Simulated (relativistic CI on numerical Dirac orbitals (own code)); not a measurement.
# Electric-dipole transitions in Bh⁹⁷⁺

Method of calculation: Dirac-Coulomb-Breit CI, orbitals from a KLI potential per configuration, model QED, unscaled Slater integrals (own radial code, finite nucleus).

Configuration list (outside the closed core 1s2): 2s2 2p6, 2s2 2p5 3s, 2s2 2p5 3p, 2s2 2p5 3d, 2s 2p6 3s, 2s 2p6 3p, 2s2 2p5 4s, 2s2 2p5 4p, 2s 2p6 3d, 2s2 2p5 4d, 2s2 2p4 3s2, 2s2 2p5 4f, 2s2 2p4 3s 3p, 2s2 2p4 3s 3d, 2s2 2p4 3p2, 2s2 2p4 3p 3d. Levels of other configurations are missing.

```csv
λ vac (nm),Lower,Upper,A (s⁻¹),E lower (eV),E upper (eV)
0.04359,2s2 2p6 1S_0 [1],2s2 2p5 3d 3D°_1 [53],9.39e+15,0.0,28440.7
0.04619,2s2 2p6 1S_0 [1],2s2 2p5 4d 1P°_1 [41],4.46e+15,0.0,26841.0
0.06076,2s2 2p6 1S_0 [1],2s2 2p5 3d 1P°_1 [17],1.31e+16,0.0,20404.9
0.07266,2s2 2p5 3p 3D_2 [4],2s2 2p4 3s 3p 1D°_2 [70],1.39e+15,17196.0,34259.4
0.13149,2s2 2p5 3d 3F°_3 [11],2s 2p6 3d 3D_2 [59],7.88e+14,19870.7,29300.0
0.13150,2s2 2p5 3d 3F°_4 [14],2s 2p6 3d 3D_3 [60],7.22e+14,20334.5,29762.8
0.13153,2s2 2p5 3p 3D_3 [6],2s 2p6 3p 3P°_2 [56],7.58e+14,19607.1,29033.5
0.13164,2s2 2p5 3p 3D_2 [4],2s2 2p5 4d 3F°_3 [34],3.86e+14,17196.0,26614.8
0.13173,2s2 2p5 3s 3P°_2 [2],2s 2p6 3s 3S_1 [26],9.08e+14,16923.2,26335.1
0.13178,2s2 2p5 3p 3D_2 [4],2s 2p6 3p 3P°_1 [32],8.93e+14,17196.0,26604.7
0.17193,2s2 2p5 3p 1P_1 [7],2s2 2p5 4d 1D°_2 [39],4.00e+14,19609.4,26820.9
0.17200,2s2 2p5 3p 3D_3 [6],2s2 2p5 4d 3F°_4 [38],6.33e+14,19607.1,26815.5
0.17231,2s2 2p5 3p 3P_2 [8],2s2 2p5 4d 3D°_3 [40],5.07e+14,19631.2,26826.6
0.17710,2s2 2p5 3d 3P°_0 [10],2s2 2p5 4f 3D_1 [43],6.40e+14,19864.5,26865.1
0.17728,2s2 2p5 3d 3F°_3 [11],2s2 2p5 4f 3G_4 [42],1.29e+15,19870.7,26864.2
0.17734,2s2 2p5 3d 3P°_1 [12],2s2 2p5 4f 3F_2 [44],7.97e+14,19877.5,26868.7
0.17761,2s2 2p5 3d 3D°_2 [13],2s2 2p5 4f 3F_3 [45],1.03e+15,19889.5,26870.3
0.17765,2s2 2p5 3d 3D°_2 [13],2s2 2p5 4f 3F_2 [44],4.50e+14,19889.5,26868.7
0.18728,2s2 2p5 3d 3F°_4 [14],2s2 2p5 4f 3G_5 [46],1.29e+15,20334.5,26954.8
0.18756,2s2 2p5 3d 1D°_2 [15],2s2 2p5 4f 1F_3 [48],1.05e+15,20349.0,26959.4
0.18795,2s2 2p5 3d 3D°_3 [16],2s2 2p5 4f 3F_4 [49],1.15e+15,20364.1,26960.9
0.18919,2s2 2p5 3d 1P°_1 [17],2s2 2p5 4f 1D_2 [47],1.02e+15,20404.9,26958.4
0.21328,2s2 2p5 3p 3D_3 [6],2s2 2p5 4s 3P°_2 [18],2.84e+14,19607.1,25420.3
0.45785,2s2 2p5 3s 3P°_2 [2],2s2 2p5 3p 3P_2 [8],4.26e+13,16923.2,19631.2
0.46049,2s2 2p5 3s 1P°_1 [3],2s2 2p5 3p 3P_2 [8],4.18e+13,16938.7,19631.2
0.46195,2s2 2p5 3s 3P°_2 [2],2s2 2p5 3p 3D_3 [6],8.28e+13,16923.2,19607.1
0.46355,2s2 2p5 3p 3D_2 [4],2s2 2p5 3d 3F°_3 [11],6.02e+13,17196.0,19870.7
0.46424,2s2 2p5 3s 1P°_1 [3],2s2 2p5 3p 1P_1 [7],6.82e+13,16938.7,19609.4
1.1324,2s2 2p5 4s 3P°_2 [18],2s2 2p5 4p 3D_3 [28],1.96e+13,25420.3,26515.2
1.1424,2s2 2p5 4p 3D_2 [22],2s2 2p5 4d 3F°_3 [34],1.72e+13,25529.5,26614.8
```

Terms are leading LS components. Brackets give the number of a level in order of energy, since labels repeat. The list gives strong lines, with weight on those to low levels, without lines whose two gauges differ by over a factor of 2.5, among the lowest 79 of 387 levels, so that lines to higher ones, which can be the strongest, are missing. Levels whose partners in the same complex of configurations lie outside the list can be far off, and so can their lines. Rates are taken at the computed energies, electric ones in the length gauge.

At this charge energies of transitions that change n are usually good to better than 1 %, and those within a shell (Δn = 0) to a few per cent.

LS names give the leading component of a level, which can be under half, so a name can repeat, a term be missing and a line seem to break the LS rules.

Time and hardware: the calculation behind this took 0.59 s of wall time on one thread (processor not recorded).
